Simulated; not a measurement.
Consider the cleavage of the Al–Ga bond: `C=[C](F)[GaH][AlH2]` + `O[SiH2]O` → `O[SiH2][O][AlH2]` + `C=[C](F)[GaH2]`.

Computed with an electronic-structure code on PBE0-D4/def2-TZVP structures; ΔE is electronic, products minus reactants. CCSD(T)/CBS adds triple-zeta CCSD(T) − MP2 to the extrapolated MP2 energy (def2 sets, frozen cores). DFT in def2-TZVPP. HSE06 is defined as in plane-wave codes. For Ga outer-core shells are correlated without core-valence functions, which leaves a few kJ/mol of doubt a bond. Scalar relativity is left out up to krypton. Each species was taken in one conformer, which may not be the lowest.

| level | ΔE (kJ/mol) | difference from CCSD(T)/CBS |
| --- | --- | --- |
| LDA (SPW92) | -120.3 | 15.3 |
| revPBE-D4 | -116.9 | 18.7 |
| r2SCAN-D4 | -135.7 | -0.1 |
| HSE06-D4 | -121.7 | 13.9 |
| BHLYP-D4 | -145.4 | -9.8 |
| ωB97X-V | -137.8 | -2.2 |
| r2SCAN | -135.6 | 0.0 |
| r2SCANh | -136.2 | -0.6 |
| r2SCAN0 | -137.0 | -1.4 |
| HSE06 | -121.3 | 14.3 |
| BHLYP | -145.6 | -10.0 |
| LC-ωPBE | -135.1 | 0.5 |
| HF/def2-SVP | -159.7 | -24.1 |
| CCSD/def2-TZVPP | -138.6 | -3.0 |
| HF/CBS(def2) | -158.2 | -22.6 |
| CCSD/CBS(def2) | -137.8 | -2.2 |
| CCSD(T)/CBS | -135.6 | 0 |

Largest T1 diagnostic among the species: 0.014.

From BLYP to BHLYP (50 % exact exchange), in def2-TZVPP and without D4, ΔE moves by −14.1 kJ/mol. Leaving LDA and LC-ωPBE aside and taking each functional with its dispersion term where it has one, the values, not all of them listed here, spread over 30.3 kJ/mol, from B97M-V to PBE-D4. LDA lies −5.4 kJ/mol from PBE without D4.

CCSD(T)/CBS has its own doubt, a few kJ/mol and more with outer-core shells, so smaller differences from it don't rank the levels.

Wall-clock times of runs on species here (7 to 10 atoms): revPBE-D4/def2-TZVPP single point (4 runs), 0.75 to 3 s each; BHLYP-D4/def2-TZVPP single point (4 runs), 1.1 to 5.5 s each; wB97X-V/def2-TZVPP single point (4 runs), 2.7 to 12 s each; PBE0-D4/def2-TZVP vibrational analysis (4 runs), 27 s to 4.3 min each. They ran on 2 to 4 threads of Arm Neoverse V1 or Arm Neoverse V2. The hosts were shared, so the times are rough. The program was a development build.
